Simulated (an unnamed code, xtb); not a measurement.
Relative energy of two structures of C2H5GeO

Structure a is a doublet given by its coordinates and structure b is a doublet given by its coordinates. Both are isolated molecules in the gas phase, relaxed with BLYP-D3(BJ)/def2-SVP.

a (Å):

| atom | x (Å) | y (Å) | z (Å) |
| --- | --- | --- | --- |
| C | 0.7852 | 0.7980 | 0.0019 |
| C | 0.3677 | 1.4884 | -1.1597 |
| Ge | 1.6987 | -0.3593 | -1.8753 |
| O | 0.3019 | -1.5439 | -2.0773 |
| H | -0.5410 | -1.3127 | -1.6409 |
| H | 1.6432 | 1.1522 | 0.5926 |
| H | 0.1403 | 0.0480 | 0.4836 |
| H | -0.6145 | 1.2964 | -1.6165 |
| H | 0.8918 | 2.3947 | -1.4981 |

Close contacts (Å): C1–C2 1.41, C1–Ge3 2.39, C2–Ge3 2.39, Ge3–O4 1.84, C1–H6 1.10, C1–H7 1.10, C2–H8 1.10, C2–H9 1.10, O4–H5 0.98.

b (Å):

```yaml
atoms:
  - { symbol: C, position_ang: [0.4407, -0.1286, 0.0122] }
  - { symbol: C, position_ang: [1.3430, 0.8984, -0.5906] }
  - { symbol: Ge, position_ang: [1.1753, 1.6852, -2.4040] }
  - { symbol: O, position_ang: [-0.3310, 0.6877, -2.8051] }
  - { symbol: H, position_ang: [-0.3711, -0.4244, -0.6791] }
  - { symbol: H, position_ang: [1.0122, -1.0412, 0.3074] }
  - { symbol: H, position_ang: [-0.0131, 0.2436, 0.9620] }
  - { symbol: H, position_ang: [2.1797, 1.2401, 0.0519] }
  - { symbol: H, position_ang: [-0.6351, 0.9040, -3.7091] }
```

Close contacts (Å): C1–C2 1.49, C2–Ge3 1.98, Ge3–O4 1.85, C1–H5 1.11, C1–H6 1.12, C1–H7 1.12, C2–H8 1.11, O4–H9 0.98.

**Question.** Estimate E(b) − E(a) at the level CCSD(T)/def2-SVP + ΔMP2/def2-TZVPP.

**Answer.** Not settled: CCSD(T)/def2-SVP + ΔMP2/def2-TZVPP gives E(b) − E(a) = +3.0 kcal/mol, but this leans on the basis-set step: CCSD(T) alone gives −1.6 kcal/mol.

How the difference moves with the method:

```csv
level,geometry,E(b) − E(a) (kcal/mol),departure from the last row (kcal/mol),"job, with rough time for the two"
GFN2-xTB,GFN2-xTB,+6.3,+3.4,optimisation
HF/STO-3G,GFN2-xTB,−29.6,−32.6,"single point, 7.6 s"
r2SCAN-D4/def2-SVP,GFN2-xTB,+0.6,−2.4,"single point, 18 s"
BLYP-D3(BJ)/def2-SVP,BLYP-D3(BJ)/def2-SVP,+3.5,+0.5,"optimisation, 2.3 min"
HF/def2-SVP,BLYP-D3(BJ)/def2-SVP,−11.4,−14.4,part of the CCSD(T) run
MP2/def2-SVP,BLYP-D3(BJ)/def2-SVP,+0.2,−2.7,part of the CCSD(T) run
CCSD(T)/def2-SVP,BLYP-D3(BJ)/def2-SVP,−1.6,−4.6,single point
CCSD(T)/def2-SVP + ΔMP2/def2-TZVPP,BLYP-D3(BJ)/def2-SVP,+3.0,,"single point, 3.4 min"
```

HF/STO-3G, HF/def2-SVP, CCSD(T)/def2-SVP put the two in the other order. MP2/def2-SVP finds them nearly level. The largest departure from CCSD(T)/def2-SVP + ΔMP2/def2-TZVPP is that of HF/STO-3G, 32.6 kcal/mol. The last row adds to CCSD(T) the change of the MP2 difference between the two basis sets, here +4.6 kcal/mol, a large step that makes the value less sure.

With harmonic frequencies from BLYP-D3(BJ)/def2-SVP (ideal gas, rigid rotor, one conformer each, 1000 K, 1 atm): the zero-point term adds +0.6 kcal/mol; ΔH is +2.7 and ΔG +6.2 kcal/mol.

Open shells are spin-unrestricted. The correlated steps freeze 12 core orbitals; the filled d shell of Ge is correlated, in a basis made for valence electrons. Programs: unnamed code, xtb 6.7.1; the last row on 2 threads of Intel(R) Xeon(R) Processor @ 2.50GHz (Skylake/Cascade Lake) on a shared host.
